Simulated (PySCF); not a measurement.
These are PBE-D3(BJ)/def2-TZVP // B3LYP-D3(BJ)/def2-SVP run with PySCF 2.14.0 values and carry that method's errors. Gas-phase values, no solvent. One relaxed conformer stands for a flexible species; it need not be the lowest. Excitations are Tamm–Dancoff values on a coarser integration grid. The basis has no diffuse functions, so Rydberg states are missing or too high.

Reference species (SMILES): `C[N](C)[Al]([I])[I]` (C–N–Al–I torsion 0°) (neutral, multiplicity 1).

```yaml
T1 excitation (TDA): 3.43 eV
brightest of the four lowest singlets (TDA): 4.59 eV
```

Changed species: `C[N](C)[Al]([N](C)C)[N](C)C` (0 of 3 N(CH3)2 replaced by I; the reference has 2 of 3 N(CH3)2 replaced by I).

Problem. Predict the effect on the T1 excitation (TDA) and brightest of the four lowest singlets (TDA).

Solution. the T1 excitation (TDA) increases by 0.58 eV, to 4.01 eV; the brightest of the four lowest singlets (TDA) increases by 0.39 eV, to 4.98 eV.
